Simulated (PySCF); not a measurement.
Someone meant to run CASSCF(8,7)/STO-3G (PySCF) on Cl$_{3}$In, singlet, at a GFN2-xTB geometry (such geometries of metal compounds can be far from the true shape) (all electrons, no relativity).

Here is a job for PySCF.
```python
from pyscf import gto, scf, mcscf
import numpy

mol = gto.Mole()
mol.atom = '''
    In    0.000000   -0.000000   -0.000000
    Cl    2.246753   -0.224486   -0.417939
    Cl   -0.933044   -1.013824    1.836996
    Cl   -1.313709    1.238310   -1.419057
'''
mol.basis = 'sto-3g'
mol.charge = 0
mol.spin = 0
mol.verbose = 4
mol.build()

mf = scf.RHF(mol)
mf.kernel()
mc = mcscf.CASSCF(mf, 8, 7)
mc.fix_spin_(ss=0.0)
mc.kernel()
occ = numpy.linalg.eigvalsh(mc.fcisolver.make_rdm1(mc.ci, mc.ncas, mc.nelecas))[::-1]
ss = mc.fcisolver.spin_square(mc.ci, mc.ncas, mc.nelecas)[0]
print('natural occupations', occ.round(4), ' <S^2>', round(ss, 4))
```

The log (banner, timings and long lists left out):

```
number of NR cGTOs = 54
basis = sto-3g
ecp = {}

******** <class 'pyscf.scf.hf.RHF'> ********
method = RHF
initial guess = minao
damping factor = 0
level_shift factor = 0
DIIS = <class 'pyscf.scf.diis.CDIIS'>
diis_start_cycle = 1
diis_space = 8
diis_damp = 0
SCF conv_tol = 1e-09
SCF conv_tol_grad = None
SCF max_cycles = 50
direct_scf = True
direct_scf_tol = 1e-13
Set gradient conv threshold to 3.16228e-05
Initial guess from minao.
init E= -7030.43939882031
  HOMO = -0.728820165123081  LUMO = -0.344045827492142  gap/eV = 10.47024
cycle= 1 E= -7046.86988177204  delta_E= -16.4  |g|= 0.25  |ddm|= 2.68
  HOMO = -0.381991335982073  LUMO = 0.145795459490653  gap/eV = 14.36181
cycle= 2 E= -7046.88814638438  delta_E= -0.0183  |g|= 0.0375  |ddm|= 0.366
  HOMO = -0.384059962591955  LUMO = 0.148996123029696  gap/eV = 14.50519
cycle= 3 E= -7046.88912054055  delta_E= -0.000974  |g|= 0.00821  |ddm|= 0.106
  HOMO = -0.384454343818028  LUMO = 0.148353144404161  gap/eV = 14.49843
cycle= 4 E= -7046.88917326287  delta_E= -5.27e-05  |g|= 0.000806  |ddm|= 0.0299
  HOMO = -0.384565230550685  LUMO = 0.148472768840166  gap/eV = 14.50470
cycle= 5 E= -7046.88917377122  delta_E= -5.08e-07  |g|= 0.00013  |ddm|= 0.00285
  HOMO = -0.384574863290348  LUMO = 0.148449207128433  gap/eV = 14.50432
cycle= 6 E= -7046.88917378758  delta_E= -1.64e-08  |g|= 1.52e-05  |ddm|= 0.000536
  HOMO = -0.384575603513023  LUMO = 0.148455500703969  gap/eV = 14.50452
cycle= 7 E= -7046.88917378779  delta_E= -2.11e-10  |g|= 3.5e-06  |ddm|= 5.83e-05
  HOMO = -0.384575216985556  LUMO = 0.148454667281548  gap/eV = 14.50448
Extra cycle  E= -7046.88917378778  delta_E= 1.09e-11  |g|= 1.29e-06  |ddm|= 9.47e-06
converged SCF energy = -7046.88917378778
Traceback (most recent call last):
  File "input.py", line 21, in <module>
  File "site-packages/pyscf/mcscf/mc1step.py", line 870, in kernel
  File "site-packages/pyscf/mcscf/casci.py", line 875, in check_sanity
  File "site-packages/pyscf/mcscf/casci.py", line 825, in ncore
AssertionError
```

**Question.** Find the mistake and give the fix.

**Answer.** The numbers of orbitals and electrons are swapped; PySCF takes orbitals first. The run stops with an error: `AssertionError`. Mend: CASSCF(mf, 7, 8).
```diff
 mf.kernel()
-mc = mcscf.CASSCF(mf, 8, 7)
+mc = mcscf.CASSCF(mf, 7, 8)
 mc.fix_spin_(ss=0.0)
```
The mended run converges to -7046.90760 Eh.
